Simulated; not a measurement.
Reactions of C₃H₇NTe, SMILES `C[Te]C(C)=N`.

Gas-phase electronic energies from the program, PBE0-D4/def2-TZVP geometries. CCSD(T)/CBS adds triple-zeta CCSD(T) − MP2 to the extrapolated MP2 energy (def2 sets, frozen cores). This one scheme is used for every species. DFT in def2-TZVPP. B3LYP here is the variant with VWN-RPA as its local correlation; programs differ in this. Elements past krypton have def2 core potentials. For Ge, Se, Te outer-core shells are correlated without core-valence functions, which leaves a few kJ/mol of doubt a bond. Scalar relativity is left out up to krypton. Each species was taken in one conformer, which may not be the lowest.

```csv
reaction,PBE-D4 (kJ/mol),B3LYP-D4 (kJ/mol),HF/CBS(def2) (kJ/mol),PBE0-D4 (kJ/mol)
`C[Te]C(C)=N` + `CC=S` → `C[Te]C(C)=S` + `CC=N`,-26,-20,-6,-22
`C[Te]C(C)=N` + GeH₄ → `C[Te][GeH3]` + `CC=N`,-68,-74,-101,-79
`C[Te]C(C)=N` + `[AlH2][SiH3]` → `C[Te][AlH][SiH3]` + `CC=N`,-139,-140,-161,-149
`C[Te]C(C)=N` + `NB(N)O` → `COB(N)N` + `C[Te]C=N`,80,75,65,80
`C[Te]C(C)=N` + `CB(O)[SeH]` → `COB(C)[SeH]` + `C[Te]C=N`,75,70,62,76
```

**Question.** Give the CCSD(T)/CBS values in the same order. (Best estimate.)

**Answer.** Computed: -20, -75, -146, 83, 75 kJ/mol.

Largest T1 diagnostic: 0.016, for `CC=S`.

Wall times of runs on species here (5 to 12 atoms): PBE-D4/def2-TZVPP single point (13 runs), 0.8 to 15 s each; PBE0-D4/def2-TZVP vibrational analysis (9 runs), 17 s to 3.7 min each. They ran on 2 to 4 threads of various AMD EPYC and Arm Neoverse processors (where recorded). Some hosts were shared, so the times are rough. The program was a development build.
